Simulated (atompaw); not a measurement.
# Building the PAW (atompaw) potential for Al (Z = 13) (LDA (PW92), non-relativistic).

atompaw 4.2.0.5 input, output lines left out:

```
Al 13
LDA-PW loggrid 1500 logderivrange -4 5 226
3 3 0 0 0 0
3 0 1
3 1 0
0 0 0
c
c
v
c
v
1
1.80 1.45 1.25 1.70
y
2.45
n
y
-0.2
n
custom polynom vanderbiltortho sinc
2 0.5 ultrasoft
1.55
1.80
1.80
1.80
```

All-electron outer shells of the reference configuration (LDA (PW92), non-relativistic, ld1.x):

| shell | level (eV) | outermost node (bohr) | outermost maximum (bohr) |
| --- | --- | --- | --- |
| 3s | -23.88 | 0.80 | 1.91 |
| 3p | -17.39 | 0.80 | 2.19 |

Task: Does the generator finish with these settings?

Result: No. atompaw 4.2.0.5 stopped with "atompaw: The overlap operator has at least one negative eigenvalue!": the overlap operator built from these waves and projectors is not positive definite.

Cost: the atompaw run behind this lasted 0.12 s of wall time on one thread (processor not recorded).
